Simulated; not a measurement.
Geometry (Å), basis def2-TZVPD:
```xyz
2

In     0.00000     0.00000    -0.67618
Cl     0.00000     0.00000     1.94899
```

Output of a run of the program:

```
WARN dft: RAYON_NUM_THREADS=1 ignored (pool sized by the plan → 1); use --threads N
Functional definition: wB97X
integrals: 0.05 GiB planned
767 factors; their error is unknown
integrals: 0.08 GiB planned
187 factors; integrals over basis functions are off by at most 5.2e-5 eV
mean field: 0.38 GiB planned
mean field evaluation 1: about -17698.2802 eV, gradient 2.1e1 eV
mean field evaluation 2: about -17698.9065 eV, gradient 2.2e1 eV
mean field evaluation 4: about -17699.8545 eV, gradient 3.3e-1 eV
mean field evaluation 8: about -17699.8928 eV, gradient 1.1e-1 eV
mean field evaluation 16: about -17699.8928 eV, gradient 4.9e-5 eV
mean field -17699.89283188 eV, -650.4590641534 hartree, gradient 4.9e-5 eV, S^2 0.000000; 0 other end points of the search recorded, 0 dependent functions left out
reference -17699.89279418 eV, -650.4590627677 hartree; 19, 19 occupied and 83, 83 virtual orbitals, 767 factors
Total energy: -17699.89279418 eV, -650.4590627677 hartree
```

Problem. Write an input that produces this run.

Solution. One answer among several that fit: 
Input:
```yaml
crystal:
  periodic: [false, false, false]
  atoms:
    - {symbol: In, position_ang: [-0.00000000, -0.00000000, -0.67617906]}
    - {symbol: Cl, position_ang: [0.00000000, 0.00000000, 1.94898670]}
basis:
  gaussian:
    orbitals: def2-TZVPD
hamiltonian:
  xc: {name: wB97X}
```
